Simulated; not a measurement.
Geometry (Å), basis def2-TZVPD:
```xyz
6

B      0.01828    -0.01967     0.02477
F      1.23929    -0.49342    -0.23191
F     -0.51026    -0.29119     1.21981
N     -0.67924     0.73102    -0.92043
H     -1.59872     1.09645    -0.74685
H     -0.29927     0.94624    -1.82509
```

Output of a run of the program:

```
WARN dft: RAYON_NUM_THREADS=1 ignored (pool sized by the plan → 1); use --threads N
Functional definition: SVWN5
integrals: 0.06 GiB planned
840 factors; their error is unknown
mean field: 0.70 GiB planned
mean field evaluation 1: about -7564.6958 eV, gradient 5.4e1 eV
mean field evaluation 2: about -7520.9381 eV, gradient 1.0e2 eV
mean field evaluation 4: about -7576.7218 eV, gradient 2.1e1 eV
mean field evaluation 8: about -7579.6294 eV, gradient 9.3e-2 eV
mean field evaluation 16: about -7579.6222 eV, gradient 7.4e-4 eV
mean field evaluation 32: about -7575.9539 eV, gradient 2.5e-3 eV
mean field evaluation 64: about -7575.6083 eV, gradient 8.9e-2 eV
mean field evaluation 96: about -7579.6150 eV, gradient 6.4e-1 eV
mean field evaluation 128: about -7575.5524 eV, gradient 2.3e0 eV
mean field -7579.62220929 eV, -278.5459785391 hartree, gradient 1.2e-5 eV, S^2 2.001403; 10 other end points of the search recorded, 0 dependent functions left out
reference -7579.62224947 eV, -278.5459800155 hartree; 17, 15 occupied and 155, 157 virtual orbitals, 840 factors
Total energy: -7579.62224947 eV, -278.5459800155 hartree
```

### Question
Write an input that produces this run.

### Answer
One answer among several that fit: 
Input:
```yaml
crystal:
  periodic: [false, false, false]
  atoms:
    - {symbol: B, position_ang: [0.01827732, -0.01967071, 0.02476731]}
    - {symbol: F, position_ang: [1.23929023, -0.49341957, -0.23190531]}
    - {symbol: F, position_ang: [-0.51025756, -0.29119197, 1.21980641]}
    - {symbol: N, position_ang: [-0.67924097, 0.73102389, -0.92042913]}
    - {symbol: H, position_ang: [-1.59871957, 1.09644554, -0.74685486]}
    - {symbol: H, position_ang: [-0.29927426, 0.94624460, -1.82508776]}
basis:
  gaussian:
    orbitals: def2-TZVPD
hamiltonian:
  xc: {name: SVWN5}
magnetization: {spin_polarized: true, initial_magnetization: 2}
```
